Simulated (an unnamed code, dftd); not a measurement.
System: C$_{3}$H$_{7}$N, charge 0, singlet. C3H7N (SMILES C1C(N)C1).
B3LYP-D3(BJ)/def2-TZVP minimum from the unnamed code:
```
C
H 1 1.0888
N 1 1.4402 2 118.06
H 3 1.0133 1 111.20 2 -60.10
H 3 1.0133 4 107.85 1 -122.16
C 1 1.5007 2 115.87 3 146.09
H 6 1.0812 1 116.46 2 -146.10
H 6 1.0815 7 115.26 1 -145.27
C 1 1.5007 2 115.87 3 -146.09
H 9 1.0812 1 116.46 2 146.10
H 9 1.0815 10 115.26 1 145.27
```
Charge 0, spin multiplicity 1.

Quantity: enthalpy of formation at 298 K (by atomisation, with harmonic B3LYP-D3(BJ) thermal terms and the atoms' measured values of the G2/97 table; no spin-orbit terms), in kcal/mol. Radicals and triplets start from unrestricted determinants; spin-orbit coupling is neglected. Correlated methods leave the cores frozen. Rows without X2C or -DK are non-relativistic. CBS(X,Y): correlation extrapolated as X^-3, Hartree-Fock from the larger set. A bracket is a step between two methods taken in the basis named. Functionals run without relativity, which enters their misses. Double hybrids freeze cores in their MP2 part. '+ core + X2C': CCSD(T) terms for core correlation (cc-pwCVTZ) and scalar relativity (cc-pVTZ-DK). For partners of very few electrons the exact lower level stands in for a higher one.

Measured: 18.4 kcal/mol, 77.0 kJ/mol (CRC Handbook, as tabulated in the package chemicals); atomic spin-orbit terms, which the calculations lack, would raise the computed values.

**Question.** Rank these levels by their absolute error against that value, smallest first: PBE-D3(BJ)/def2-TZVPD (unnamed code + dftd3); CCSDT(Q)/cc-pVDZ (unnamed code); HF/cc-pVQZ (unnamed code); CCSD(T)/CBS(cc-pVTZ,cc-pVQZ) + [CCSDT(Q) - CCSD(T)]/cc-pVDZ + core + X2C (unnamed code); B2GP-PLYP/def2-TZVPD (unnamed code).

**Answer.** CCSD(T)/CBS(cc-pVTZ,cc-pVQZ) + [CCSDT(Q) - CCSD(T)]/cc-pVDZ + core + X2C (17.1 kcal/mol, error -1.3), B2GP-PLYP/def2-TZVPD (34.3 kcal/mol, error 15.9), PBE-D3(BJ)/def2-TZVPD (-8.1 kcal/mol, error -26.5), CCSDT(Q)/cc-pVDZ (99.6 kcal/mol, error 81.2), HF/cc-pVQZ (301.1 kcal/mol, error 282.7)
